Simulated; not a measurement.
Reactions of `BC(=C)CI`.

Isolated molecules relaxed with PBE0-D4/def2-TZVP; ΔE leaves out vibrations. CCSD(T)/CBS adds triple-zeta CCSD(T) − MP2 to the extrapolated MP2 energy (def2 sets, frozen cores). This one scheme is used for every species. Functionals use def2-TZVPP. Elements past krypton have def2 core potentials. For I, Te outer-core shells are correlated without core-valence functions, which leaves a few kJ/mol of doubt a bond. Scalar relativity is left out up to krypton. One conformer a species, not always the lowest.

| reaction | B2PLYP (kJ/mol) | CCSD/CBS(def2) (kJ/mol) | MP2/CBS(def2) (kJ/mol) |
| --- | --- | --- | --- |
| `BC(=C)CI` + `O[SiH2]F` → `BC(=C)O[SiH2]F` + `CI` | 38 | 45 | 57 |
| `BC(=C)CI` → `C=C(I)BC` | -49 | -47 | -49 |
| `BC(=C)CI` + `C[NH][ZnH]` → `B[N](C)[ZnH]` + `C=CCI` | -143 | -139 | -138 |
| `BC(=C)CI` + CH₄ → `BC(=C)CC` + HI | 12 | 10 | 21 |
| `BC(=C)CI` + H₂Te → `[TeH]CI` + `BC=C` | 16 | 14 | 11 |
| `BC(=C)CI` + `CB(O)F` → `BCB(O)F` + `C=CCI` | 16 | 15 | 18 |
| `BC(=C)CI` + `OBO` → `OB(O)CI` + `BC=C` | -23 | -24 | -16 |
| `BC(=C)CI` + H₂ → `C=CCI` + BH₃ | 5 | 4 | 17 |
| `BC(=C)CI` + NH₃ → `C=C(N)CI` + BH₃ | 61 | 66 | 66 |
| `BC(=C)CI` + BH₃ → `BC(B)=C` + `CI` | -51 | -48 | -42 |

(1) Give the CCSD(T)/CBS values in the same order. (An estimate is asked.)

Largest T1 diagnostic: 0.016, for `B[N](C)[ZnH]`.

Answers

(1) Computed: 46, -48, -140, 14, 14, 16, -22, 10, 66, -45 kJ/mol.

Wall times of runs on species here (2 to 14 atoms): PBE0-D4/def2-TZVPP single point (23 runs), 0.05 to 4.9 s each; PBE0-D4/def2-TZVP vibrational analysis (15 runs), 0.15 s to 2.5 min each. They ran on 2 to 4 threads of various AMD EPYC, Arm Neoverse and Intel Xeon processors (where recorded). Some hosts were shared, so the times are rough. The program was a development build.
